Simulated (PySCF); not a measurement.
**NMR parameters of Zr(C5H4OMe)Cl3**

Zr(C5H4OMe)Cl3, C6H7Cl3OZr, point group C1.

Geometry (Å), atoms numbered from 1 in this order:
```xyz
18

Zr   -0.3609    0.7808   -1.5338
C    -0.2550   -0.5036    0.6780
O    -0.0795   -1.8234    0.7008
C     1.2461   -2.2979    0.6511
C    -1.5359    0.1008    0.5621
C    -1.3546    1.5074    0.6032
C     0.0299    1.7711    0.6726
C     0.7214    0.5258    0.6999
H     1.7546   -1.9667   -0.2706
H     1.1885   -3.3925    0.6571
H     1.8251   -1.9612    1.5276
H    -2.4769   -0.4420    0.4962
H    -2.1460    2.2533    0.5509
H     0.4981    2.7552    0.6899
H     1.8000    0.3996    0.7530
Cl    1.8661    0.7614   -2.3260
Cl   -1.4024    2.6512   -2.5162
Cl   -1.3749   -1.1024   -2.5179
```

GIAO calculations in PySCF 2.14 on the PBE0-D3(BJ)/def2-SVP structure: isolated species, scalar relativity only through the core potential, equivalent atoms averaged; basis pcSseg-1 (def2-TZVP on Zr).

(1) Give the isotropic shieldings (ppm) with KT2, PBE0.

(2) And the chemical shifts, against references computed in the same way?

(3) Which part of the shielding of Cl16/Cl17/Cl18 depends on the functional?

Answers

(1) 
```
             atoms                             environment    KT2   PBE0
    Cl16/Cl17/Cl18                   chlorine bonded to Zr    454    490
                O3                    oxygen bonded to 2 C  216.7  230.2
                C2             carbon bonded to 2 C, O, Zr   32.6   25.3
             C6/C7             carbon bonded to 2 C, Zr, H   77.3   69.6
             C5/C8             carbon bonded to 2 C, Zr, H   88.4   81.4
                C4                 carbon bonded to O, 3 H  125.5  127.2
           H13/H14  hydrogen on a carbon bonded to 2 C, Zr  25.12  25.02
           H12/H15  hydrogen on a carbon bonded to 2 C, Zr  25.30  25.23
        H9/H10/H11        hydrogen on a carbon bonded to O  27.37  27.52
HOMO–LUMO gap (eV)                                       –   3.30   5.22
```

(2) 
```tsv
atoms	nucleus, reference	KT2	PBE0
Cl16/Cl17/Cl18	$^{35}$Cl, HCl	488	453
O3	$^{17}$O, H2O	114.0	104.3
C2	$^{13}$C, TMS	150.6	159.1
C6/C7	$^{13}$C, TMS	105.9	114.8
C5/C8	$^{13}$C, TMS	94.8	103.0
C4	$^{13}$C, TMS	57.7	57.2
H13/H14	$^{1}$H, TMS	6.06	6.24
H12/H15	$^{1}$H, TMS	5.87	6.04
H9/H10/H11	$^{1}$H, TMS	3.81	3.75
```

(3) Diamagnetic: KT2 1151, PBE0 1149 ppm; paramagnetic: KT2 -697, PBE0 -659 ppm. The diamagnetic part, set mainly by inner electrons, hardly moves; the paramagnetic part goes with low-lying magnetically allowed excitations and carries the spread.

Zr is described by an effective core potential, so it has no shielding of its own here; spin–orbit effects on the atoms bonded to it, which can be large, are absent, and the values of these neighbours are rough. The averaged Cl atoms aren't alike in the static structure (σ from 436 to 468 ppm); the average presumes fast exchange among these sites. Experimental scales use liquid or dissolved standards, which lie at an offset from isolated H2O (liquid H2O: subtract about 36 ppm).

Wall times with 18 atoms in the input: PBE0/pcSseg-1 Zr:def2-TZVP NMR shielding, 4.3 min; KT2/pcSseg-1 Zr:def2-TZVP NMR shielding, 4.7 min. They ran on one thread of Intel Xeon at 2.5 GHz. Each time covers all that its run computed. The hosts were shared with other jobs, which can slow a run.
